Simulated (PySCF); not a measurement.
Highest occupied level (eV) of eight compounds of closed-shell metals: PBE beside PBE0, computed with PySCF for isolated molecules in the bases named; differences from unrounded values. The eight are the first of their class met in an unordered collection, after screening for sound electronic states; none was chosen by its value. Each molecule has one DFT geometry for both levels.

| molecule | basis | PBE0 |
|---|---|---|
| CHAlFNO₂, SMILES O=C=[N][Al]([OH])[F] | def2-TZVP | -8.99 |
| Al(F)(Me)2(OH2) (C2H8AlFO), SMILES O.[CH3][Al]([CH3])[F] (of its parts, which are bonded in the computed structure), neutral, multiplicity 1 | def2-TZVP | -7.30 |
| GeH4SeZn, SMILES [GeH3][Zn][SeH] | def2-TZVPD | -6.95 |
| CH₅NOZn, SMILES C[O][Zn][NH2] | def2-TZVP | -7.07 |
| CH3AlCl2O, SMILES C[O][Al]([Cl])[Cl] | def2-TZVP | -8.62 |
| Al2(mu-H)2(F)4 (Al2F4H2), SMILES [F][AlH][F].[F][AlH][F] (of the two monomers; the molecule is their bridged dimer), neutral, multiplicity 1 | def2-TZVP | -10.66 |
| H4O2SiZn, SMILES [SiH3][O][Zn][OH] | def2-TZVP | -8.34 |
| Ga(F)(SiH3)2 (FGaH6Si2), SMILES [F][Ga]([SiH3])[SiH3] | def2-TZVP | -7.45 |

### Question
Estimate the PBE values and say how PBE differs from PBE0 over the set. (Estimate from the structure and the level; the computed values follow.)

### Answer

```json
[
 {"molecule": "CHAlFNO₂, SMILES O=C=[N][Al]([OH])[F]", "PBE": "-7.53", "difference": "1.47"},
 {"molecule": "Al(F)(Me)2(OH2) (C2H8AlFO), SMILES O.[CH3][Al]([CH3])[F] (of its parts, which are bonded in the computed structure), neutral, multiplicity 1", "PBE": "-5.99", "difference": "1.30"},
 {"molecule": "GeH4SeZn, SMILES [GeH3][Zn][SeH]", "PBE": "-5.87", "difference": "1.08"},
 {"molecule": "CH₅NOZn, SMILES C[O][Zn][NH2]", "PBE": "-5.70", "difference": "1.37"},
 {"molecule": "CH3AlCl2O, SMILES C[O][Al]([Cl])[Cl]", "PBE": "-7.09", "difference": "1.53"},
 {"molecule": "Al2(mu-H)2(F)4 (Al2F4H2), SMILES [F][AlH][F].[F][AlH][F] (of the two monomers; the molecule is their bridged dimer), neutral, multiplicity 1", "PBE": "-9.10", "difference": "1.56"},
 {"molecule": "H4O2SiZn, SMILES [SiH3][O][Zn][OH]", "PBE": "-6.85", "difference": "1.49"},
 {"molecule": "Ga(F)(SiH3)2 (FGaH6Si2), SMILES [F][Ga]([SiH3])[SiH3]", "PBE": "-6.40", "difference": "1.05"}
]
```
PBE lies below PBE0 in 0 and above it in 8 of the eight; the mean signed difference is 1.36 and the largest 1.56 eV.
